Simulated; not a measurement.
Fractional charge and spin in the 6p shell of uranium: the spin-up occupation runs from 2 to 3 and the spin-down occupation from 2 to 3; the fullest corner is U+, [Hg] 5f(up 1.5, down 1.5) 7s2 6p(up 3, down 3). All-electron calculation, scalar-relativistic Kohn-Sham, r2SCAN, spin-polarised, spherical densities, finite nucleus; meta-GGA in the generalised Kohn-Sham scheme; Fermi nuclear charge, rms radius of each element as measured or else 0.836 A^(1/3) + 0.57 fm. Program: a radial shooting solver on a logarithmic mesh with Libxc functionals. Energy (eV) above the fullest corner. The planes named below are the two flat planes that join the four corners, with an edge along up + down = one added electron.

| down \ up | 2 | 2.25 | 2.5 | 2.75 | 3 |
|---|---|---|---|---|---|
| 2 | 83.367 | 70.570 | 58.426 | 46.928 | 36.074 |
| 2.25 | 70.570 | 58.508 | 47.088 | 36.304 | 26.152 |
| 2.5 | 58.426 | 47.088 | 36.381 | 26.300 | 16.838 |
| 2.75 | 46.928 | 36.304 | 26.300 | 16.909 | 8.124 |
| 3 | 36.074 | 26.152 | 16.838 | 8.124 | 0.000 |

Corners above the fullest one (they belong to U2+ and the next ion): (up 3, down 2) 36.074 eV, (up 2, down 3) 36.074 eV, (up 2, down 2) 83.367 eV. With half an added electron in each spin the energy lies 0.308 eV from the planes, and with half an added electron in spin up alone -1.295 eV. The planes are only a guide here: the flat-plane condition holds for ground states with one frontier orbital, while this shell lies below other occupied shells, so the corners above the fullest one are inner-hole states and not the ground states of those ions.

Cost: 15 timed runs behind this took 0.29 to 0.31 s of wall time each (median 0.3 s), on one thread (processor not recorded).
